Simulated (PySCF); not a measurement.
Predicted microwave data (CAM-B3LYP/def2-SVPD in PySCF (dipole) on a GFN2-xTB geometry, gas phase) for one isomer of C5H9NO:

- Rotational constants: A = 3806, B = 3029, C = 1777 MHz
- Dipole components: |μa| = 2.45 D, |μb| = 3.44 D, |μc| = 0.21 D
- Inertial defect: -15.16 u·Å²
- κ: 0.23

**Question.** Which structure is it? (One computed conformer of each.)
A. `[CH3:1][O:2][C:3]1=[N:4][CH2:5][CH2:6][CH2:7]1` with C1–O2–C3–N4 0° (5-methoxy-3,4-dihydro-2H-pyrrole)
B. `[CH3:1][CH2:2]/[CH:3]=[CH:4]/[C:5]([NH2:6])=[O:7]` with C1–C2–C3–C4 -120°, C3–C4–C5–N6 -179°, C4–C5–N6–H 1° and 180°
C. `[CH3:1][N:2]1[CH2:3][CH2:4][CH2:5][C:6]1=[O:7]` with C1–N2–C3–C4 168°, N2–C3–C4–C5 25°, C3–C4–C5–C6 -24°, C4–C5–C6–O7 -166° (N-methylpyrrolidin-2-one)
D. `[CH3:1]/[CH:2]=[C:3](\[CH3:4])[C:5]([NH2:6])=[O:7]` with C2–C3–C5–N6 -35°, C3–C5–N6–H -179° and -8°
E. `[O:1]=[C:2]1[CH2:3][CH2:4][CH2:5][CH2:6][NH:7]1` with O1–C2–C3–C4 161°, C2–C3–C4–C5 49°, C3–C4–C5–C6 -64°, C4–C5–C6–N7 51° (delta-valerolactam)

**Answer.** C. It is CN1CCCC1=O, an asymmetric top, point group C1. The candidates at the same level (rigid rotor, commonest isotopes):

```json
{"SMILES": "CC/C=C/C(N)=O", "A (MHz)": "7424", "B (MHz)": "1143", "C (MHz)": "1054", "μa (D)": "0.88", "μb (D)": "3.63", "μc (D)": "0.27", "Δ (u·Å²)": "-31.00", "point group": "C1", "rotor": "near-prolate asymmetric top"}
{"SMILES": "C/C=C(\\C)C(N)=O", "A (MHz)": "4527", "B (MHz)": "1852", "C (MHz)": "1399", "μa (D)": "2.58", "μb (D)": "2.82", "μc (D)": "1.44", "Δ (u·Å²)": "-23.18", "point group": "C1", "rotor": "asymmetric top"}
{"SMILES": "O=C1CCCCN1", "A (MHz)": "4647", "B (MHz)": "2526", "C (MHz)": "1755", "μa (D)": "4.43", "μb (D)": "0.71", "μc (D)": "0.12", "Δ (u·Å²)": "-20.88", "point group": "C1", "rotor": "asymmetric top"}
{"SMILES": "COC1=NCCC1", "A (MHz)": "6411", "B (MHz)": "1978", "C (MHz)": "1573", "μa (D)": "0.53", "μb (D)": "0.75", "μc (D)": "0.04", "Δ (u·Å²)": "-12.99", "point group": "–", "rotor": "asymmetric top"}
{"SMILES": "CN1CCCC1=O", "A (MHz)": "3806", "B (MHz)": "3029", "C (MHz)": "1777", "μa (D)": "2.45", "μb (D)": "3.44", "μc (D)": "0.21", "Δ (u·Å²)": "-15.16", "point group": "C1", "rotor": "asymmetric top"}
```

`O=C1CCCCN1` has A 22 % too high; `C/C=C(\C)C(N)=O` has B 39 % too low; `CC/C=C/C(N)=O` has A 95 % too high; `COC1=NCCC1` has A 68 % too high. No structure here is proved a minimum.

Run times: 5 timed runs behind this (TDDFT CAM-B3LYP/def2-SVPD; inputs of 16 atoms) took 27 to 80 s of wall time each (median 41 s), on one thread (processor not recorded).
